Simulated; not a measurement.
The numbers below are computed, except where a source is named.
All-electron atom: Bh I in [Rn] 5f14 6d5 7s2 (the NIST ground configuration).

Code: a radial shooting solver on a logarithmic mesh with Libxc functionals. Model: scalar-relativistic Kohn-Sham, PBEsol, spin-polarised, spherical densities, finite nucleus; open shells are filled with parallel spins first (spin-orbit coupling, left out, can overturn this in heavy ions); Fermi nuclear charge, rms radius 5.97 fm (estimated from 0.836 A^(1/3) + 0.57 fm); hard spherical wall at 2 bohr.

Energy parts (eV):
total: -1127853.49
kinetic: 1441560.72
electron-nucleus: -2968668.60
Hartree: 416176.77
exchange-correlation: -16922.38

Orbitals (lengths in bohr, moments of r in powers of bohr; <r^-3> diverges for s and p1/2):
| orbital | occ. | eigenvalue (eV) | <r^-3> | <r^2> | <1/r> | <r^4> |
|---|---|---|---|---|---|---|
| 1s up | 1 | -169722.7 | - | 0.0001650 | 166.8 | 8.315e-08 |
| 1s down | 1 | -169722.7 | - | 0.0001650 | 166.8 | 8.315e-08 |
| 2s up | 1 | -33720.05 | - | 0.002414 | 39.40 | 0.00001045 |
| 2s down | 1 | -33719.63 | - | 0.002414 | 39.40 | 0.00001045 |
| 2p up | 3 | -26121.05 | 93190 | 0.002398 | 29.46 | 0.00001161 |
| 2p down | 3 | -26120.65 | 93190 | 0.002398 | 29.46 | 0.00001161 |
| 3s up | 1 | -8853.619 | - | 0.01560 | 14.21 | 0.0003694 |
| 3s down | 1 | -8853.424 | - | 0.01560 | 14.21 | 0.0003694 |
| 3p up | 3 | -6811.074 | 24030 | 0.01809 | 11.50 | 0.0005124 |
| 3p down | 3 | -6810.872 | 24030 | 0.01809 | 11.50 | 0.0005124 |
| 3d up | 5 | -5444.743 | 2256 | 0.01534 | 10.43 | 0.0004080 |
| 3d down | 5 | -5444.421 | 2255 | 0.01534 | 10.43 | 0.0004080 |
| 4s up | 1 | -2398.276 | - | 0.07005 | 6.225 | 0.006990 |
| 4s down | 1 | -2397.906 | - | 0.07005 | 6.225 | 0.006990 |
| 4p up | 3 | -1736.188 | 6819 | 0.08647 | 5.186 | 0.01081 |
| 4p down | 3 | -1735.845 | 6818 | 0.08646 | 5.186 | 0.01081 |
| 4d up | 5 | -1215.997 | 599.1 | 0.09330 | 4.656 | 0.01319 |
| 4d down | 5 | -1215.594 | 599.1 | 0.09329 | 4.656 | 0.01318 |
| 4f up | 7 | -714.1591 | 139.9 | 0.08579 | 4.307 | 0.01251 |
| 4f down | 7 | -713.7655 | 140.0 | 0.08576 | 4.308 | 0.01250 |
| 5s up | 1 | -531.9223 | - | 0.2773 | 2.918 | 0.1070 |
| 5s down | 1 | -531.0255 | - | 0.2774 | 2.918 | 0.1071 |
| 5p up | 3 | -315.9729 | 1851 | 0.3687 | 2.419 | 0.1930 |
| 5p down | 3 | -315.1698 | 1849 | 0.3687 | 2.418 | 0.1929 |
| 5d up | 5 | -133.0994 | 138.0 | 0.4928 | 2.034 | 0.3625 |
| 5d down | 5 | -132.2989 | 138.0 | 0.4912 | 2.036 | 0.3590 |
| 5f up | 7 | 32.2537 | 20.03 | 0.8075 | 1.535 | 1.004 |
| 5f down | 7 | 33.6880 | 20.36 | 0.7937 | 1.547 | 0.9705 |
| 6s up | 1 | -35.1206 | - | 1.191 | 1.270 | 1.841 |
| 6s down | 1 | -32.6138 | - | 1.178 | 1.282 | 1.805 |
| 6p up | 3 | 21.4784 | 403.5 | 1.487 | 1.094 | 2.741 |
| 6p down | 3 | 25.0105 | 412.7 | 1.477 | 1.102 | 2.708 |
| 6d up | 5 | 81.5534 | 40.43 | 1.693 | 1.038 | 3.502 |
| 6d down | 0 | 85.5802 | 40.69 | 1.688 | 1.041 | 3.485 |
| 6f up | 0 | 157.7106 | 14.79 | 1.688 | 1.152 | 3.788 |
| 6f down | 0 | 161.3968 | 14.52 | 1.698 | 1.143 | 3.810 |
| 7s up | 1 | 141.5756 | - | 1.767 | 1.176 | 4.125 |
| 7s down | 1 | 144.6831 | - | 1.776 | 1.170 | 4.150 |
| 7p up | 0 | 206.9413 | 653.9 | 1.713 | 1.213 | 4.048 |
| 7p down | 0 | 209.6756 | 652.6 | 1.720 | 1.211 | 4.069 |
| 7d up | 0 | 282.6958 | 74.34 | 1.649 | 1.256 | 3.891 |
| 7d down | 0 | 285.3372 | 74.53 | 1.652 | 1.257 | 3.902 |

The highest occupied level is 7s down at 144.68 eV. The configuration is held as typed, so some empty levels lie below it. The electron density at the nucleus is 2.564e+07 e/bohr^3 (large components only).

The calculation behind this took 0.43 s of wall time on one thread (processor not recorded).
